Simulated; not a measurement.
The numbers below are computed, except where a source is named.
Question: These are the eigenvalues of the occupied orbitals of an atom or ion with whole-number occupations (hartree). Code: a radial shooting solver on a logarithmic mesh with Libxc functionals. Model: scalar-relativistic Kohn-Sham, XLYP, spin-polarised, spherical densities, point nucleus.

orbital  eigenvalue
1s up     -3526.430
1s down   -3526.429
2s up     -639.2955
2s down   -639.2952
2p up     -543.5175
2p down   -543.5171
3s up     -155.9683
3s down   -155.9679
3p up     -128.8083
3p down   -128.8079
3d up     -102.4273
3d down   -102.4269
4s up     -36.72157
4s down   -36.72090
4p up     -27.83098
4p down   -27.83027
4d up     -17.94958
4d down   -17.94878
4f up      -7.13903
4f down    -7.13815
5s up      -6.84994
5s down    -6.84805
5p up      -4.28610
5p down    -4.28428
5d up      -1.45002
5d down    -1.44627
6s up      -0.71601
6s down    -0.69913
6p up      -0.24821
6p down    -0.23030

Which element is it, and in what charge state? The configuration may be excited. Open shells, if any, are filled with parallel spins first.

Answer: Z = 85, astatine, charge 0: At in [Hg] 6p5. The list shows which subshells hold electrons but not how many an open one holds; the 1s level, -3526.4 hartree, gives Z - s = 84.0 by -(Z - s)^2/2, which with screening and relativity narrows Z to a few neighbours, and the depths of the outer levels then fix element, charge and occupations together.

The run behind this took 0.49 s on one thread (processor not recorded).
